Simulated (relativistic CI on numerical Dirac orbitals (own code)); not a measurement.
**Rf72+: sensitivity of the levels to the model**

Base calculation: Dirac-Coulomb-Breit CI, KLI orbitals optimised for each configuration, model QED (radiative potential, 1s self-energy scaled to tabulated hydrogen-like ionisation energies), unscaled Slater integrals.

CI space (outside the closed core [Ar] 3d10): 4s²4p², 4s²4p4d, 4s4p³, 4s²4d², 4s²4p4f, 4p⁴, 4s4p²4d, 4s²4f², 4s4p²4f, 4p²4d², 4s²4d4f, 4s4p4d², 4p³4d, 4p²4f², 4s4p4d4f, 4p³4f, 4s4p4f², 4s²4d5s, 4s²4p5s, 4p²4d4f, 4s²4f5s, 4s²4p5p, 4s4p4d5s, 4p³5s, 4s²4p5d, 4s4p²5s, 4s4p4f5s, 4s²4p5f, 4s²4p5g, 4p²4d5s, 4s4p²5p, 4s²5s², 4p²4f5s, 4s4p²5d, 4s²4p6s, 4s4p²5f. Levels of other configurations are missing.

Variants: (1) configuration mixing switched off. Shifts of the energy above 4s²4p² ³P0, in eV, for the lowest level and the first level of each name with at least 55 % of one term (blank where a level changes its place among those of its configuration and J or its character, or is not in the variant):

```tsv
Level	Base	Δ(1)
4s²4p² ³P0	0.00	0.00
4s²4p² ³P1	611.13	+0.15
4s²4p² ¹D2	617.74	+0.59
4s²4p4d ³F°2	874.48	-0.42
4s²4p² ³P2	1234.15	+2.31
4s²4p² ¹S0	1249.41	+2.76
4s²4p4f ³G3	1288.78	-0.04
4s4p³ ³D°3	1414.40	+2.87
4s4p³ ³P°0	1423.17	+5.18
4s4p³ ¹D°2	1438.35	+7.87
4s²4p4d ³P°0	1516.73	-3.30
4s²4p4d ³F°4	1613.35	+0.67
4p⁴ ³P2	1623.09	+11.18
4s²4p4d ³D°3	1641.80	-0.16
4s²4p4d ¹P°1	1647.56	+0.60
4s4p²4d ⁵D0	1658.02	-3.73
4s4p²4d ³F2	1689.80	+2.31
4s4p²4d ³P0	1726.72	+2.22
4s4p²4d ³G5	1790.27	-0.17
4s²4d² ³F2	1793.28	-7.30
4s²4d² ³P0	1809.12	-7.21
```

At this charge energies of transitions that change n are usually good to better than 1 %, and those within a shell (Δn = 0) to a few per cent.

Ionisation energy from the two ground configurations alone: base 6098.71 eV. The NIST ASD value (theoretical) is 6100 eV.

LS names give the leading component of a level, which can be under half, so a name can repeat, a term be missing and a line seem to break the LS rules.

Time and hardware: two timed runs behind this took 2 s of wall time each, on one thread (processor not recorded).
